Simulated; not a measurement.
`S[SiH2][SeH]` + `BNC` → `BN(C)[SiH2]S` + H₂Se  (ligand exchange at the Si–Se bond)

Calculated with an electronic-structure code (gas phase, PBE0-D4/def2-TZVP geometries, no zero-point term in ΔE). CCSD(T)/CBS is the MP2 limit (def2-TZVPP, def2-QZVPP) plus CCSD(T) − MP2 in def2-TZVPP, frozen cores. Functionals use def2-TZVPP. B3LYP here is the variant with VWN-RPA as its local correlation; programs differ in this. For Se outer-core shells are correlated without core-valence functions, which leaves a few kJ/mol of doubt a bond. Scalar relativity is left out up to krypton. Each species was taken in one conformer, which may not be the lowest.

Is it downhill or uphill in electronic energy at CCSD(T)/CBS, and by how much? (An estimate is asked.)

The program gave: Uphill: ΔE = +0.27 eV.

What do these levels give: PBE-D4, r2SCAN-D4, B3LYP-D4, SCS-MP2/def2-TZVPP, HF/CBS(def2), MP2/CBS(def2)? (Estimate.)

Computed: PBE-D4 0.37, r2SCAN-D4 0.31, B3LYP-D4 0.27, SCS-MP2/def2-TZVPP 0.23, HF/CBS(def2) 0.28, MP2/CBS(def2) 0.29 eV.

Largest T1 diagnostic among the species: 0.012.

The D4 term adds −0.07 eV with B3LYP and −0.04 eV with PBE0; it sums over pairs of atoms, weighted by their polarisabilities, and B3LYP, whose exchange is more repulsive, gets the larger term. In def2-TZVPP, CCSD(T) changes the Hartree–Fock value by −0.08 eV (the triples alone add −0.01 eV) and MP2 changes it by −0.06 eV.

Wall times of runs on species here (3 to 13 atoms): PBE-D4/def2-TZVPP single point (4 runs), 0.8 to 3.6 s each; r2SCAN-D4/def2-TZVPP single point (4 runs), 1.3 to 7 s each; MP2/def2-QZVPP single point (3 runs), 4.6 to 45 s each; CCSD(T)/def2-TZVPP single point (4 runs), 1.4 s to 4.6 min each. They ran on 2 to 4 threads of various AMD EPYC and Arm Neoverse processors. The hosts were shared, so the times are rough. The program was a development build.
